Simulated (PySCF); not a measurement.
Unrelated species, one level of theory. Method used: TDDFT PBE0/def2-SVPD, vertical, gas phase, core orbitals frozen in the response in PySCF. Geometries: GFN2-xTB; one conformer of each isolated species. Triplets are in the Tamm–Dancoff approximation.

Question: Rank by computed S1–T1 gap, lowest first.
A. `C=C[C@H]1CCC=N1`
B. `F[Si](F)(F)CCC[SiH3]`
C. `FC(=C/C=N\[H])F`
D. `N[C@@H]1C=C[C@H]2C[C@@H]12`
E. `c1cpcnc1C(F)(F)F`
F. `C/N=C/C1=CCC1`
G. `C1[C@@H]2[C@H]1[C@H](F)C[C@H]2F`

Answer: G (0.16 eV), B (0.38 eV), E (0.52 eV), A (0.89 eV), C (1.01 eV), F (1.18 eV), D (1.67 eV).

| SMILES | S1−T1 (eV) | S1 (eV) | T1 (eV) | S1 mainly | T1 mainly | f(S1) |
| --- | --- | --- | --- | --- | --- | --- |
| F[C@@H]1C[C@@H](F)[C@H]2C[C@H]21 | 0.16 | 8.10 | 7.94 | H→L (90%) | H→L (82%) | 0.008 |
| F[Si](F)(F)CCC[SiH3] | 0.38 | 7.82 | 7.43 | H→L (96%) | H→L (80%) | 0.045 |
| FC(F)(F)c1ccpcn1 | 0.52 | 3.65 | 3.13 | H→L (99%) | H-1→L (93%) | 0.004 |
| C=C[C@H]1CCC=N1 | 0.89 | 5.31 | 4.42 | H→L (76%) | H→L (50%) | 0.002 |
| [H]/N=C\C=C(F)F | 1.01 | 4.68 | 3.67 | H→L (98%) | H-1→L (95%) | 0.003 |
| C/N=C/C1=CCC1 | 1.18 | 4.36 | 3.18 | H-1→L (98%) | H→L (95%) | 0.000 |
| N[C@@H]1C=C[C@H]2C[C@@H]12 | 1.67 | 5.85 | 4.18 | H→L (51%) | H→L (48%) | 0.016 |

H and L stand for HOMO and LUMO. For `FC(F)(F)c1ccpcn1`, `[H]/N=C\C=C(F)F` and `C/N=C/C1=CCC1` the leading configurations of S1 and T1 differ. Singlets come from full response and triplets from the Tamm–Dancoff approximation.

Cost: 7 timed runs behind this (TDDFT PBE0/def2-SVPD; inputs of 9 to 17 atoms) took 17 s to 1.8 min of wall time each (median 62 s), on one thread of various Arm Neoverse and Intel Xeon processors (where recorded). Some hosts were shared with other jobs.
